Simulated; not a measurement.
Input:

Input:
```yaml
crystal:
  periodic: [false, false, false]
  atoms:
    - {symbol: C, position_ang: [1.53404189, 0.19781318, -0.09338465]}
    - {symbol: C, position_ang: [0.21703814, 0.16452957, 0.15663836]}
    - {symbol: C, position_ang: [-0.93675696, 0.46177377, 0.86181546]}
    - {symbol: C, position_ang: [-1.00367283, -0.60956280, -0.19934126]}
    - {symbol: H, position_ang: [2.02721876, -0.53220932, -0.73114264]}
    - {symbol: H, position_ang: [2.18178007, 0.95671052, 0.33692541]}
    - {symbol: H, position_ang: [-1.50782588, 1.38945604, 0.82759309]}
    - {symbol: H, position_ang: [-1.12947045, -1.65663082, 0.11171331]}
    - {symbol: H, position_ang: [-1.42385131, -0.46053418, -1.21502999]}
basis:
  gaussian:
    orbitals: def2-TZVP
hamiltonian:
  xc: b3lyp
  dispersion: d3bj
total_charge: -1
relax: {f_tol: 0.002, max_steps: 150}
```

Problem. What final total energy does it print?

Solution. -155.39666 Eh (B3LYP-D3(BJ)/def2-TZVP). The basis has 154 functions. The run takes roughly 40 core-seconds.

It need not be the lowest isomer of its formula. Whether it binds its extra electron was not tested at this geometry.
